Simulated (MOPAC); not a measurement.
Job for MOPAC: PM3 on BH5O (SMILES B.O), a point of a bond scan (R = 2.758 Å).

```
PM3 1SCF PRECISE CHARGE=0 THREADS=1
BH5O

B      0.87513279 1     0.07069672 1     0.37828373 1
H      1.74904116 1    -2.54542940 1     0.38753610 1
H      1.39181257 1     0.79226646 1    -0.43629301 1
H      0.66168382 1     0.56389214 1     1.45036929 1
O     -0.73148871 1    -0.11392393 1    -0.23247977 1
H     -0.68942515 1    -0.48883268 1    -1.12209752 1
H     -1.14291849 1     0.75733131 1    -0.30586579 1
```

Output:

```
*******************************************************************************
 **                                                                           **
 **                              MOPAC v23.2.5                                **
 **                                                                           **
 *******************************************************************************
 ** MOPAC's Digital Object Identifier: https://doi.org/10.5281/zenodo.6511958 **
 **                                                                           **
 ** Please cite the open-source release paper for use of this MOPAC version:  **
 ** J. E. Moussa and J. J. P. Stewart (2026)                                  **
 ** MOPAC: An open-source semiempirical molecular orbital program             **
 ** J. Open Source Softw., 11(119), 8025, https://doi.org/10.21105/joss.08025 **
 *******************************************************************************

                              PM3 CALCULATION RESULTS

 *******************************************************************************
 *  PM3        - The PM3 Hamiltonian to be used
 *
 *
 *
 *                 CHARGE ON SYSTEM = 0
 *
 *
 *
 *  PRECISE    - TIGHTER CRITERIA TO BE USED
 *  1SCF       - DO 1 SCF AND THEN STOP
 *  THREADS=1  - MULTI-THREADING NOT USED
 *  T=         - A TIME OF 172800.0 SECONDS REQUESTED
 *  DUMP=N     - RESTART FILE WRITTEN EVERY 7200.0 SECONDS REQUESTED
 *******************************************************************************
PM3 1SCF PRECISE CHARGE=0 THREADS=1
 BH5O

   ATOM   CHEMICAL          X               Y               Z
  NUMBER   SYMBOL      (ANGSTROMS)     (ANGSTROMS)     (ANGSTROMS)

     1       B          0.87513279  *   0.07069672  *   0.37828373  *
     2       H          1.74904116  *  -2.54542940  *   0.38753610  *
     3       H          1.39181257  *   0.79226646  *  -0.43629301  *
     4       H          0.66168382  *   0.56389214  *   1.45036929  *
     5       O         -0.73148871  *  -0.11392393  *  -0.23247977  *
     6       H         -0.68942515  *  -0.48883268  *  -1.12209752  *
     7       H         -1.14291849  *   0.75733131  *  -0.30586579  *



          CARTESIAN COORDINATES

    NO.       ATOM           X           Y           Z

     1         B          0.8751      0.0707      0.3783
     2         H          1.7490     -2.5454      0.3875
     3         H          1.3918      0.7923     -0.4363
     4         H          0.6617      0.5639      1.4504
     5         O         -0.7315     -0.1139     -0.2325
     6         H         -0.6894     -0.4888     -1.1221
     7         H         -1.1429      0.7573     -0.3059

  H: (PM3): J. J. P. STEWART, J. COMP. CHEM. 10, 209 (1989).
  B: (PM3): J. J. P. STEWART, J. MOL. MOD., 10, 155-164 (2004)
  O: (PM3): J. J. P. STEWART, J. COMP. CHEM. 10, 209 (1989).

           Empirical Formula: H5 O B  =     7 atoms



      MOLECULAR POINT GROUP   :   C1


      RHF CALCULATION, NO. OF DOUBLY OCCUPIED LEVELS = 7


 -------------------------------------------------------------------------------
 PM3 1SCF PRECISE CHARGE=0 THREADS=1
 BH5O



     1SCF WAS SPECIFIED, SO BFGS WAS NOT USED
     SCF FIELD WAS ACHIEVED


                              PM3 CALCULATION
                                                       MOPAC v23.2.5 Linux




          FINAL HEAT OF FORMATION =        101.19974 KCAL/MOL =     423.41972 KJ/MOL


          COSMO AREA              =         86.85 SQUARE ANGSTROMS
          COSMO VOLUME            =         64.62 CUBIC ANGSTROMS

          IONIZATION POTENTIAL    =          7.769112 EV
          HOMO LUMO ENERGIES (EV) =         -7.769 -0.431
          NO. OF FILLED LEVELS    =          7
          MOLECULAR WEIGHT        =         31.8489         POINT GROUP:  C1

          MOLECULAR DIMENSIONS (Angstroms)

            Atom       Atom       Distance
            H     7    H     2     4.44437
            H     6    H     4     3.05010
            H     3    O     5     1.99270


          SCF CALCULATIONS        =          1





   ATOM   CHEMICAL          X               Y               Z
  NUMBER   SYMBOL      (ANGSTROMS)     (ANGSTROMS)     (ANGSTROMS)

     1       B          0.87513279  *   0.07069672  *   0.37828373  *
     2       H          1.74904116  *  -2.54542940  *   0.38753610  *
     3       H          1.39181257  *   0.79226646  *  -0.43629301  *
     4       H          0.66168382  *   0.56389214  *   1.45036929  *
     5       O         -0.73148871  *  -0.11392393  *  -0.23247977  *
     6       H         -0.68942515  *  -0.48883268  *  -1.12209752  *
     7       H         -1.14291849  *   0.75733131  *  -0.30586579  *

                             CARTESIAN COORDINATES

   1    B        0.875132790     0.070696720     0.378283730
   2    H        1.749041160    -2.545429400     0.387536100
   3    H        1.391812570     0.792266460    -0.436293010
   4    H        0.661683820     0.563892140     1.450369290
   5    O       -0.731488710    -0.113923930    -0.232479770
   6    H       -0.689425150    -0.488832680    -1.122097520
   7    H       -1.142918490     0.757331310    -0.305865790


           Empirical Formula: H5 O B  =     7 atoms



      MOLECULAR POINT GROUP   :   C1


                  EIGENVALUES
 -40.35039 -21.50139 -20.13128 -17.70426 -15.08347 -12.16057  -7.76911  -0.43133
   1.17419   2.84708   3.04892   4.74074   4.91136


              NET ATOMIC CHARGES AND DIPOLE CONTRIBUTIONS

  ATOM NO.   TYPE          CHARGE      No. of ELECS.   s-Pop       p-Pop
    1          B          -0.190167        3.1902     1.14175     2.04842
    2          H          -0.142347        1.1423     1.14235
    3          H          -0.020174        1.0202     1.02017
    4          H           0.009800        0.9902     0.99020
    5          O          -0.096802        6.0968     1.68812     4.40869
    6          H           0.224813        0.7752     0.77519
    7          H           0.214876        0.7851     0.78512
 DIPOLE           X         Y         Z       TOTAL
 POINT-CHG.    -3.683     1.932    -1.919     4.580
 HYBRID        -0.574     0.542    -0.770     1.103
 SUM           -4.257     2.474    -2.690     5.611


          ATOMIC ORBITAL ELECTRON POPULATIONS

     Atom    s        px        py        pz
    1  B   1.14175   0.43481   0.75560   0.85800
    2  H   1.14235
    3  H   1.02017
    4  H   0.99020
    5  O   1.68812   1.63817   1.37951   1.39101
    6  H   0.77519
    7  H   0.78512

 **********************
 *                    *
 * JOB ENDED NORMALLY *
 *                    *
 **********************




 == MOPAC DONE ==
```

The run finished.

Cost: roughly 0.010 core-seconds.
